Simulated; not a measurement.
Consider the ligand exchange at the In–N bond: `C[O][In]([NH2])[SH]` + CH₃OH → `C[O][In]([SH])[O]C` + NH₃.

Isolated molecules relaxed with PBE0-D4/def2-TZVP; ΔE leaves out vibrations. CCSD(T)/CBS is the MP2 limit (def2-TZVPP, def2-QZVPP) plus CCSD(T) − MP2 in def2-TZVPP, frozen cores. This one scheme is used for every species. Functionals use def2-TZVPP. HSE06 is defined as in plane-wave codes. def2 core potentials past Kr. For In outer-core shells are correlated without core-valence functions, which leaves a few kJ/mol of doubt a bond. Each species was taken in one conformer, which may not be the lowest.

```
             level  ΔE (kJ/mol)  difference from CCSD(T)/CBS
       LDA (SPW92)         -5.8                          5.7
            PBE-D4        -12.7                         -1.2
         revPBE-D4        -14.2                         -2.7
           BLYP-D4        -17.9                         -6.4
         r2SCAN-D4        -14.1                         -2.6
            B97M-V        -18.3                         -6.8
           PBE0-D4         -8.4                          3.1
        r2SCANh-D4        -12.1                         -0.6
        r2SCAN0-D4         -9.5                          2.0
          BHLYP-D4        -11.2                          0.3
      CAM-B3LYP-D4        -11.6                         -0.1
           ωB97X-V        -11.1                          0.4
           ωB97M-V         -9.5                          2.0
            B2PLYP        -12.5                         -1.0
          PBE-QIDH         -7.6                          3.9
               PBE        -11.3                          0.2
            revPBE        -12.4                         -0.9
              BLYP        -15.6                         -4.1
            r2SCAN        -13.5                         -2.0
              PBE0         -7.1                          4.4
           r2SCAN0         -8.8                          2.7
             HSE06         -7.0                          4.5
             BHLYP         -9.1                          2.4
         CAM-B3LYP        -10.2                          1.3
           LC-ωPBE         -7.6                          3.9
RPA@PBE/def2-TZVPP        -12.3                         -0.8
      MP2/def2-SVP        -18.3                         -6.8
     CCSD/def2-SVP        -16.8                         -5.3
  CCSD(T)/def2-SVP        -17.8                         -6.3
     HF/def2-TZVPP         -9.4                          2.1
    MP2/def2-TZVPP         -9.8                          1.7
SCS-MP2/def2-TZVPP        -10.9                          0.6
   CCSD/def2-TZVPP         -9.4                          2.1
CCSD(T)/def2-TZVPP        -10.9                          0.6
     HF/def2-QZVPP        -10.1                          1.4
    MP2/def2-QZVPP        -10.4                          1.1
SCS-MP2/def2-QZVPP        -11.4                          0.1
      HF/CBS(def2)        -10.2                          1.3
     MP2/CBS(def2)        -10.4                          1.1
    CCSD/CBS(def2)        -10.0                          1.5
       CCSD(T)/CBS        -11.5                            0
```

Largest T1 diagnostic among the species: 0.016.

Leaving LDA and LC-ωPBE aside and taking each functional with its dispersion term where it has one, the values spread over 10.6 kJ/mol, from B97M-V to PBE-QIDH. LDA lies +5.5 kJ/mol from PBE without D4. At CCSD(T), def2-SVP lies −6.3 kJ/mol from the extrapolated value and def2-TZVPP +0.6 kJ/mol.

CCSD(T)/CBS has its own doubt, a few kJ/mol and more with outer-core shells, so smaller differences from it don't rank the levels.

Wall-clock times of runs on species here (4 to 13 atoms): CCSD(T)/def2-SVP single point (4 runs), 0.51 to 19 s each on 2 to 4 threads, plus one NVIDIA H100 GPU for one of the runs; BHLYP-D4/def2-TZVPP single point (4 runs), 0.97 to 8.5 s each on 2 to 4 threads, plus one NVIDIA H100 GPU for one of the runs; PBE-D4/def2-TZVPP single point (4 runs), 1.1 to 7.5 s each on 2 to 4 threads, plus one NVIDIA H100 GPU for one of the runs; LC-wPBE/def2-TZVPP single point (3 runs), 0.75 to 6.5 s each on 2 to 4 threads, plus one NVIDIA H100 GPU for one of the runs; CCSD(T)/def2-TZVPP single point (4 runs), 1.6 s to 6.9 min each on 2 to 4 threads, plus one NVIDIA H100 GPU for one of the runs; PBE0-D4/def2-TZVP vibrational analysis (4 runs), 7.5 s to 6.7 min each on 2 to 4 threads, plus one NVIDIA H100 GPU for one of the runs. The processor was AMD EPYC 7R13 (where recorded). Some hosts and some GPUs were shared, and the program was a development build.
